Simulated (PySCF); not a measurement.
**Th: excitation energy**

Th [Rn] 6d2 7s2 (3F) → Th [Rn] 5f1 6d1 7s2 (high-spin determinant), as a difference of total energies. Calculation: PySCF 2.14, in cc-pVDZ-X2C (9s8p6d4f1g, 100 functions); the spin-free X2C one-electron Hamiltonian (Gaussian nucleus). Correlated levels: valence: [Xe] 4f14 5d10 frozen; valence and next inner shell: [Kr] 4d10 4f14 frozen. The calculations carry no spin-orbit coupling.

```tsv
method	excitation energy (eV)
UHF	1.839
LDA	0.329
PBE	0.327
PBE0	0.646
r2SCAN	0.380
MP2 (valence)	1.519
SCS-MP2 (valence)	1.549
MP2 (valence and next inner shell)	1.494
SCS-MP2 (valence and next inner shell)	1.540
```

Problem. How much does correlation contribute at MP2 (valence and next inner shell)?

Solution. 1.494 − (1.839) = -0.345 eV, measured against UHF.

A first-order spin-orbit estimate (lowest level to lowest level, LS coupling) adds -0.099 eV.

The basis was made for the ground configuration and has no added diffuse functions, so the excitation energy can come out too high.

One determinant can mix LS terms or lose the atom's symmetry, so its energy needn't be that of a pure term.
